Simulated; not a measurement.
Values are calculated unless marked as measured or tabulated.
Ca2+, configuration [Ar].

Level of theory: Dirac Kohn-Sham, exchange-only LDA, spin-unpolarised, spherical densities, finite nucleus; Fermi nuclear charge, rms radius 3.4776 fm (a radial shooting solver on a logarithmic mesh with Libxc functionals).

Energy parts (eV):
total: -18408.643
kinetic: 18571.147
electron-nucleus: -43589.132
Hartree: 7492.240
exchange: -882.898

Orbitals (lengths in bohr, moments of r in powers of bohr):
1s1/2: occ. 2; eigenvalue (eV) -3950.366; <r^4> 0.0001639; <1/r> 19.70
2s1/2: occ. 2; eigenvalue (eV) -426.4651; <r^4> 0.04451; <1/r> 4.041
2p1/2: occ. 2; eigenvalue (eV) -350.3514; <r^4> 0.03657; <1/r> 3.974
2p3/2: occ. 4; eigenvalue (eV) -346.6773; <r^4> 0.03755; <1/r> 3.932
3s1/2: occ. 2; eigenvalue (eV) -60.3832; <r^4> 3.867; <1/r> 1.215
3p1/2: occ. 2; eigenvalue (eV) -41.7391; <r^4> 6.081; <1/r> 1.091
3p3/2: occ. 4; eigenvalue (eV) -41.3459; <r^4> 6.229; <1/r> 1.083

The highest occupied level is 3p3/2 at -41.346 eV. The electron density at the nucleus is 6117 e/bohr^3. For comparison, the ionisation energy in NIST's Atomic Spectra Database is 50.913 eV (measured). In exact Kohn-Sham theory the highest level is minus the ionisation energy, but local and semilocal functionals leave it too shallow, through self-interaction and a potential that decays too fast; potentials with the right tail come closer. The density falls to 0.001 e/bohr^3 at r = 3.00 bohr.

Run time: the run behind this took 0.05 s on one thread (processor not recorded).
